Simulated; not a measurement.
Ideal-gas functions of F2H4OSi2 (`F[SiH2]O[SiH2]F`) at 400 K and 1 bar, from a frequency run at PBE0-D4/def2-TZVP.

Molar mass 114.2 g/mol, point group C2 (symmetry number 2), electronic degeneracy 1, moments of inertia 71.794, 336.07, 351.497 u Å². Harmonic wavenumbers (cm⁻¹, unscaled): 23, 42, 61, 323, 324, 597, 705, 711, 740, 743, 879, 881, 926, 969, 978, 993, 1164, 2266, 2269, 2276, 2277.

Use S(trans) = R[1.5 ln M + 2.5 ln T − 1.1517]; rotational temperatures θ = 24.2544 K / I; S(rot) = R[ln(√π/σ · √(T³/θAθBθC)) + 1.5]; for each mode x = 1.438777 ν̃/T, S = R[x/(eˣ − 1) − ln(1 − e⁻ˣ)] and H = RT x/(eˣ − 1); 1 cm⁻¹ = 0.0119627 kJ/mol; R = 8.31446 J/(mol·K).

**Question.** By hand: the entropy, in J/(mol·K).

**Answer.** Translation 174.1. Rotation: θ = 0.3378, 0.0722, 0.069 K, giving 112.7. Vibration, mode by mode: 29.04, 24.04, 20.94, 7.52, 7.50, 3.39, 2.50, 2.46, 2.26, 2.24, 1.52, 1.51, 1.33, 1.17, 1.14, 1.10, 0.66, 0.02, 0.02, 0.02, 0.02, in all 110.4. Electronic 0.0. Sum 397.2 J/(mol·K).

**Question.** By hand: H − E and G − E in kJ/mol, counted from the electronic energy.

**Answer.** Zero-point energy ½ × 20147 × 0.0119627 = 120.5; thermal vibration 19.1; translation, rotation and pV give 4 RT = 13.3. H − E = 152.9 kJ/mol, and G − E = 152.9 − 400 × 397.2/1000 = -6.0 kJ/mol.

Vibration gives 28 % of the entropy, 74.0 J/(mol·K) of it from the modes under 150 cm⁻¹: soft modes count most, and the harmonic formula is weakest for them. The sum counts one conformer and one mirror image; others add a mixing term.

Wall times of runs on this molecule (9 atoms): PBE0-D4/def2-TZVP relaxation, 38 s; PBE0-D4/def2-TZVP vibrational analysis, 2.6 min. They ran on 4 threads (processor not recorded). The program was a development build.
